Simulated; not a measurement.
Polarisability of the uranium ion U3+, [Rn] 5f3, at imaginary frequency. All-electron calculation, scalar-relativistic Kohn-Sham, PBE, spin-unpolarised, spherical densities, finite nucleus; Fermi nuclear charge, rms radius 5.8571 fm. Program: a radial shooting solver on a logarithmic mesh with Libxc functionals. Response by self-consistent Sternheimer equations with the Hartree and adiabatic LDA kernel, the relativistic mass of each level held fixed and spin-orbit coupling left out.

w (hartree),alpha1(iw) (bohr^3)
0.00266,11.69
0.0143,11.66
0.0360,11.49
0.0697,11.05
0.118,10.31
0.186,9.445
0.280,8.627
0.413,7.788
0.605,6.752
0.892,5.403
1.35,3.834
2.12,2.342
3.59,1.194
6.94,0.4588
17.5,0.1059

Static values: alpha1 = 11.69 bohr^3 (1.732 angstrom^3; uncoupled 25.52).

The run behind this took 1.2 s (wall time) on one thread (processor not recorded).
